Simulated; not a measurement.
Results of a calculation; reference values are marked as such.
Question: These are the eigenvalues of the occupied orbitals of an atom or ion with whole-number occupations (hartree). Level of theory: scalar-relativistic Kohn-Sham, LDA (Slater exchange, VWN5 correlation), spin-polarised, spherical densities, point nucleus (a radial shooting solver on a logarithmic mesh with Libxc functionals).

1s up: -6765.402
1s down: -6765.402
2s up: -1365.152
2s down: -1365.151
2p up: -1031.767
2p down: -1031.766
3s up: -363.5485
3s down: -363.5477
3p up: -274.5685
3p down: -274.5677
3d up: -219.9159
3d down: -219.9149
4s up: -102.4946
4s down: -102.4933
4p up: -73.76022
4p down: -73.75893
4d up: -52.96793
4d down: -52.96648
4f up: -33.34783
4f down: -33.34647
5s up: -25.92867
5s down: -25.92613
5p up: -16.41663
5p down: -16.41403
5d up: -8.91626
5d down: -8.91322
6s up: -4.40852
6s down: -4.39878
5f up: -2.05024
5f down: -2.04489
6p up: -1.95364
6p down: -1.93575
7s up: -0.32184
6d up: -0.23071
6d down: -0.20133

Which element is it, and in what charge state? The configuration may be excited. Open shells, if any, are filled with parallel spins first.

Answer: Z = 110, darmstadtium, charge 0: Ds in [Rn] 5f14 6d9 7s1. The list shows which subshells hold electrons but not how many an open one holds; the 1s level, -6765.4 hartree, gives Z - s = 116.3 by -(Z - s)^2/2, which with screening and relativity narrows Z to a few neighbours, and the depths of the outer levels then fix element, charge and occupations together.

The run behind this took 0.46 s of wall time on one thread (processor not recorded).
